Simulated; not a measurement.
Program: an electronic-structure code. Geometries: PBE0-D4/def2-TZVP. ΔE: electronic, gas phase. CCSD(T)/CBS adds triple-zeta CCSD(T) − MP2 to the extrapolated MP2 energy (def2 sets, frozen cores). This one scheme is used for every species. DFT in def2-TZVPP. Each species was taken in one conformer, which may not be the lowest.

`C[SiH](F)[SiH](F)F` → `C[Si]F` + `F[SiH2]F`  (silylene formation by 1,1-elimination)

`C[SiH](F)[SiH](F)F`:

Cartesian coordinates in Å:
```
C 1.427 0.896 0.445
Si 0.333 0.057 -0.798
F 1.142 -1.140 -1.503
Si -1.562 -0.891 0.235
F -2.607 -1.391 -0.858
F -2.280 0.259 1.079
H 2.309 1.322 -0.041
H 1.762 0.201 1.218
H 0.880 1.709 0.932
H -0.088 1.003 -1.865
H -1.316 -2.025 1.158
```

`C[Si]F`:

```xyz
6

C     0.428   -0.278   -0.207
Si   -0.235    1.183    0.786
F    -1.816    0.853    0.661
H     1.518   -0.279   -0.279
H     0.102   -1.217    0.257
H     0.004   -0.262   -1.218
```

`F[SiH2]F`:

```xyz
5

F     0.744   -1.091    0.819
Si   -0.016   -0.006   -0.052
F    -0.237    1.279    0.851
H     0.843    0.365   -1.191
H    -1.335   -0.547   -0.427
```

| level | ΔE (kJ/mol) |
| --- | --- |
| PBE-D4 | 181.1 |
| r2SCAN-D4 | 191.4 |
| MP2/def2-TZVPP | 174.4 |
| HF/def2-QZVPP | 156.5 |
| MP2/def2-QZVPP | 177.0 |
| SCS-MP2/def2-QZVPP | 169.2 |
| MP2/CBS(def2) | 179.6 |
| CCSD/CBS(def2) | 168.5 |

(1) What does CCSD(T)/CBS give? (Estimate.)

Largest T1 diagnostic among the species: 0.014.

Results:

(1) The program gave: +170.5 kJ/mol. The listed levels differ from it by 10.6, 20.9, 3.9, -14.0, 6.5, -1.3, 9.1, -2.0 kJ/mol.

The D4 term adds +14.9 kJ/mol with B3LYP and +8.4 kJ/mol with PBE0; it sums over pairs of atoms, weighted by their polarisabilities, and B3LYP, whose exchange is more repulsive, gets the larger term. From PBE to PBE0 (25 % exact exchange), in def2-TZVPP and without D4, ΔE moves by +10.0 kJ/mol.

CCSD(T)/CBS has its own doubt, a few kJ/mol and more with outer-core shells, so smaller differences from it don't rank the levels.

B3LYP here is the variant with VWN-RPA as its local correlation; programs differ in this.

Wall-clock times of runs on species here (5 to 11 atoms): PBE0-D4/def2-TZVPP single point (3 runs), 0.6 to 2.7 s each; PBE-D4/def2-TZVPP single point (3 runs), 0.55 to 2.1 s each; PBE0-D4/def2-TZVP relaxation (3 runs), 2.6 to 27 s each; CCSD(T)/def2-TZVPP single point (3 runs), 1.7 s to 2.8 min each; MP2/def2-QZVPP single point, 19 s; CCSD(T)/def2-QZVPP single point (2 runs), 11 s to 2 min each. They ran on 4 threads of various Arm Neoverse and Intel Xeon processors. The hosts were shared, so the times are rough. The program was a development build.
